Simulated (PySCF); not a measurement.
SiGeH3ClO

SiGeH3ClO is a germylene (divalent Ge1, bonded to 1 Cl + 1 O), neutral, singlet. The structure, one conformer, was relaxed in the gas phase by PBE0-D3(BJ)/def2-SVP. No frequency run checks that it is a minimum.

SMILES: [SiH3][O][Ge][Cl]

| atom | x (Å) | y (Å) | z (Å) |
| --- | --- | --- | --- |
| Ge1 | 0.018 | -1.357 | -2.012 |
| O2 | -0.133 | -0.988 | -0.287 |
| Si3 | -0.126 | 0.213 | 0.879 |
| Cl4 | 0.379 | 0.676 | -2.816 |
| H5 | 1.082 | 0.038 | 1.737 |
| H6 | -0.109 | 1.570 | 0.261 |
| H7 | -1.351 | 0.060 | 1.716 |

Shieldings: GIAO PBE0/pcSseg-2. Shifts are against computed references at the same level: H TMS (σ 31.24 ppm), Si TMS (σ 341.3 ppm). Core levels by delta-SCF with SCAN, pcX-2 on the ionised atom and pcseg-1 elsewhere, spin-free X2C (2p3/2 is the spin-free 2p value less a third of a first-order spin-orbit splitting); from the vacuum level, for chosen atoms.

Question: Give the NMR and core-level values of the distinct atoms.

Answer: 
```tsv
atoms	bonded to	σ (ppm)	δ (ppm)	core level (eV)
Ge1	1 Cl + 1 O	1098.6	-	-
O2	1 Ge + 1 Si	101.1	-	1s 537.74
Si3	1 O + 3 H	388.3	-47.1	2p3/2 107.51
Cl4	1 Ge	504.5	-	2p3/2 205.20
H5 H6 H7	1 Si	26.02	5.23	-
```

Values are those of this one static structure, with the three H of a rotating XH3 group averaged; atoms that internal rotation interchanges would show their mean in an NMR spectrum.

Question: By CAM-B3LYP/def2-SVPD (TDDFT singlets, Tamm-Dancoff triplets, ionisation by delta-SCF), where does absorption start, and what does vertical ionisation take?

Answer: The lowest singlet lies at 4.57 eV (f 0.038), the strongest of the first 6 at 7.19 eV (f 0.197), the lowest triplet at 3.22 eV; vertical ionisation takes 10.44 eV.

Shieldings and excitations lack spin-orbit coupling, which matters at and next to atoms heavier than Zn.

Run times: 3 timed runs behind this (inputs of 7 atoms) needed 24 s to 2.5 min of wall time each, on one thread of Arm Neoverse N1. Among them: PBE0/pcSseg-2 NMR shielding, 48 s; TDDFT CAM-B3LYP/def2-SVPD, 2.5 min. Each time covers all that its run computed. The hosts were shared with other jobs, which can slow a run.
